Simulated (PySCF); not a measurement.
One of the candidates below gave these computed data.

All candidates are C5H8N2O2Si.

* 13C NMR: chemical shifts (computed TMS as zero) by class: 166.6 (1 C), 158.5 (1 C), 124.2 (1 C), 114.8 (1 C), 51.3 (1 C) ppm [GIAO PBE0/pcSseg-1]
* Dipole: 2.46 D [PBE0/pcSseg-1]
* NMR, other nuclei: isotropic shieldings of nuclei other than C and H, by class: -90 (1 N), -86 (1 N), 222 (1 O), 300 (1 O), 416 (1 Si) ppm [GIAO PBE0/pcSseg-1]
* 1H NMR: chemical shifts (computed TMS as zero) by class: 11.95 (1 H), 7.97 (1 H), 5.51 (1 H), 5.14 (1 H), 4.59 (1 H), 4.08 (3 H) ppm [GIAO PBE0/pcSseg-1]
* Rotational structure: rotational constants A, B, C: 1.612, 0.835, 0.575 GHz [GFN2-xTB]

Gas-phase values; electronic properties from PySCF, density fitting. Levels stand in brackets. Isolated species at its GFN2-xTB geometry (one conformer only). Each NMR value is the plain mean over a class of atoms that symmetry, rotation or inversion makes alike.

Question: Which candidate is it?
A. `[H]/N=C\C(=C)O[Si@H](C#N)OC`
B. `N#CC[C@@H]1C[Si@@H](C(N)=O)O1`
C. `CO[Si@H](C=O)/N=C(/C)C#N`

Answer: A. It is `[H]/N=C\C(=C)O[Si@H](C#N)OC`. Numbering: `[H]/[N:4]=[CH:3]\[C:2](=[CH2:1])[O:5][Si@H:6]([C:7]#[N:8])[O:9][CH3:10]`. Its formula, C5H8N2O2Si, gives 4 degrees of unsaturation: 0 rings and 4 π bonds in the structure found. 5 carbons fall into 5 classes; from least to most shielded: imine carbon [C3] (166.6 ppm), vinylic carbon bearing oxygen [C2] (158.5 ppm), cyano carbon [C7] (124.2 ppm), terminal =CH2 carbon [C1] (114.8 ppm), methoxy carbon [C10] (51.3 ppm). Hydrogen classes from least to most shielded: 1 H on an imine nitrogen, N4 (11.95 ppm), 1 H on an imine carbon, C3 (7.97 ppm), 1 H on a terminal =CH2 carbon, C1 (5.51 ppm), 1 H on a terminal =CH2 carbon, C1 (5.14 ppm), 1 H on an oxygen-bound silicon, Si6 (4.59 ppm), 3 H on a methoxy carbon, C10 (4.08 ppm). The other shieldings belong to: -90 ppm, imine nitrogen [N4]; -86 ppm, cyano nitrogen [N8]; 222 ppm, silyl ether oxygen [O5]; 300 ppm, silyl ether oxygen [O9]; 416 ppm, oxygen-bound silicon [Si6]. The optimised geometry has point group C1 and is an asymmetric top.

The others, at the same levels:
- `CO[Si@H](C=O)/N=C(/C)C#N` fails: its computed 13C shifts are 249.7 (1 C), 161.3 (1 C), 117.5 (1 C), 53.7 (1 C), 36.3 (1 C) ppm, 1H shifts are 12.17 (1 H), 5.14 (1 H), 4.24 (3 H), 2.60 (3 H) ppm and rotational constant A is 1.687 GHz (against 1.612 GHz).
- `N#CC[C@@H]1C[Si@@H](C(N)=O)O1` fails: its computed 13C shifts are 179.5 (1 C), 121.2 (1 C), 79.0 (1 C), 28.6 (1 C), 28.6 (1 C) ppm, 1H shifts are 6.13 (1 H), 5.58 (1 H), 5.42 (1 H), 4.97 (1 H), 2.89 (1 H), 2.73 (1 H), 2.55 (1 H), 2.03 (1 H) ppm and rotational constant A is 3.884 GHz (against 1.612 GHz).

Each candidate is one conformer, not necessarily the lowest. Dipoles, sizes and rotational constants follow the conformer. The torsions of the flexible species, by atom-mapped SMILES:
- `[H]/[N:4]=[CH:3]\[C:2](=[CH2:1])[O:5][Si@H:6]([C:7]#[N:8])[O:9][CH3:10]`: C1–C2–C3–N4 179°, C1–C2–O5–Si6 115°, C2–O5–Si6–C7 -155°, O5–Si6–O9–C10 168°
- `[CH3:1][O:2][Si@H:3]([CH:4]=[O:5])/[N:6]=[C:7](/[CH3:8])[C:9]#[N:10]`: C1–O2–Si3–C4 -52°, O2–Si3–C4–O5 30°, O2–Si3–N6–C7 -2°
- `[N:1]#[C:2][CH2:3][C@@H:4]1[CH2:5][Si@@H:6]([C:7]([NH2:8])=[O:9])[O:10]1`: C2–C3–C4–C5 -68°, C5–Si6–C7–N8 72°, H–N8–C7–Si6 8°, H–N8–C7–Si6 177°

Timing: 3 timed runs behind this (PBE0/pcSseg-1 NMR shielding; inputs of 18 atoms) needed 49 s to 2.3 min of wall time each, on one thread of Arm Neoverse V1 or Intel Xeon at 2.5 GHz. The hosts were shared with other jobs.
